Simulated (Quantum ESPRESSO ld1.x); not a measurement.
Results of a calculation; reference values are marked as such.
All-electron atom: Md II in [Kr] 4d10 4f14 5s2 5p5 5d10 5f13 6s2 6p6 7s2 (not the ground configuration). Level of theory: non-relativistic Kohn-Sham, LDA (Slater exchange, Perdew-Zunger correlation), spin-unpolarised, spherical densities, point nucleus; relativity is left out, which matters for an element this heavy (ld1.x of Quantum ESPRESSO 7.5).

Normalised radial functions P(r) = r R(r), r in bohr:

r              5s
0.002888   0.1946
0.003977   0.2369
0.005477   0.2727
0.007543   0.2871
0.01039    0.2575
0.01431    0.1577
0.0197    -0.0265
0.02713   -0.2650
0.03736   -0.4461
0.05145   -0.3861
0.07085    0.0229
0.09836    0.5510
0.1355     0.5415
0.1865    -0.2550
0.2569    -0.9142
0.3538    -0.2604
0.4872     1.1043
0.6709     1.4938
0.9239     0.8263
1.272      0.2201
1.752      0.0265
2.413      0.0012
3.323      0.0000
4.576      0.0000
6.302      0.0000
8.679      0.0000
11.95      0.0000

5s: eigenvalue -335.55 eV, 4 radial nodes at r = 0.0190, 0.0699, 0.171, 0.376 bohr, <r> = 0.650 bohr, 90 % of the charge inside 0.915 bohr.

Time and hardware: the calculation behind this took 1.2 s (wall time) on one thread (processor not recorded).
